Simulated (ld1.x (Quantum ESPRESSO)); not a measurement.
Ir (Z = 77) PAW: all-electron and pseudo phase curves

ld1.x (Quantum ESPRESSO) 7.5 input, shortened:

```
&input
   title='Ir', zed=77., rel=2, dft='PBESOL', iswitch=3,
   config='[Xe] 4f14 5d7 6s1.75 6p0.25', rel_dist='average'
 /
 &inputp
   pseudotype=3, lpaw=.true., tm=.true., lloc=-1, rcloc=2.10,
   nlcc=.false.,
   which_augfun='PSQ', rmatch_augfun=1.25
 /
6
6S  1  0   1.75   0.00  2.35  2.85  0.0
6S  1  0   0.00   0.75  2.35  2.85  0.0
6P  2  1   0.25   0.00  3.25  4.05  0.0
6P  2  1   0.00   0.35  3.25  4.05  0.0
5D  3  2   7.00   0.00  1.20  1.65  0.0
5D  3  2   0.00   0.60  1.20  1.65  0.0
 &test
   configts(1)='5d7 6s1.75 6p0.25'
 /
```

Open shells are filled in proportion to 2j + 1 (rel_dist='average').

The phase is arctan(r·u′/u) with u = r·R(r), unwrapped; energies in Ry, scanned from -3 to 5 Ry. A pole is an energy at which the radial function vanishes at the test radius. The pseudo phase is shifted by a multiple of π to meet the all-electron one at the reference energy, and phase errors are pseudo minus all-electron; the curves can meet again beyond the range given. Levels narrower than the energy grid can be missing from the lists of poles.

| channel | radius (bohr) | reference energy (Ry) | poles, all-electron | poles, pseudo | unbroken range about the reference energy with phases within 0.05 rad | phase error 1 Ry above the reference energy (rad) |
| --- | --- | --- | --- | --- | --- | --- |
| s | 4.43 | -0.50 | -0.34, 2.15 | -0.34, 2.15 | the whole range | +0.000 |
| p1/2 | 4.43 | -0.14 | 0.22, 2.80 | 0.22, 2.18, 3.80 | below 1.1 | -0.005 |
| p3/2 | 4.43 | -0.09 | 0.38, 3.09 | 0.38, 1.51, 3.31 | below 1.1 | -0.005 |
| d3/2 | 4.43 | -0.62 | -0.60, 1.43, 4.48 | -0.60, 1.43, 4.48 | the whole range | +0.000 |
| d5/2 | 4.43 | -0.53 | -0.50, 1.48, 4.56 | -0.50, 1.48, 4.56 | the whole range | +0.000 |

The ghost test of this file was not conclusive.

Phases in the d5/2 channel:

```csv
E (Ry),all-electron,pseudo
-3.00,1.442,1.442
-2.76,1.436,1.436
-2.52,1.430,1.430
-2.28,1.423,1.423
-2.04,1.415,1.415
-1.80,1.405,1.405
-1.56,1.392,1.392
-1.32,1.377,1.377
-1.08,1.355,1.355
-0.84,1.319,1.319
-0.60,1.148,1.148
-0.36,-1.806,-1.806
-0.12,-1.908,-1.908
0.12,-2.062,-2.062
0.36,-2.490,-2.490
0.60,-3.743,-3.743
0.84,-4.378,-4.378
1.08,-4.573,-4.573
1.32,-4.668,-4.668
1.56,-4.731,-4.731
1.80,-4.784,-4.784
2.04,-4.843,-4.843
2.28,-4.925,-4.925
2.52,-5.088,-5.088
2.76,-5.668,-5.670
3.00,-7.131,-7.132
3.24,-7.551,-7.551
3.48,-7.683,-7.683
3.72,-7.748,-7.748
3.96,-7.789,-7.789
4.20,-7.819,-7.819
4.44,-7.843,-7.843
4.68,-7.864,-7.865
4.92,-7.885,-7.886
```

Timing: the run behind this needed 6.1 s of wall time on one thread (processor not recorded).
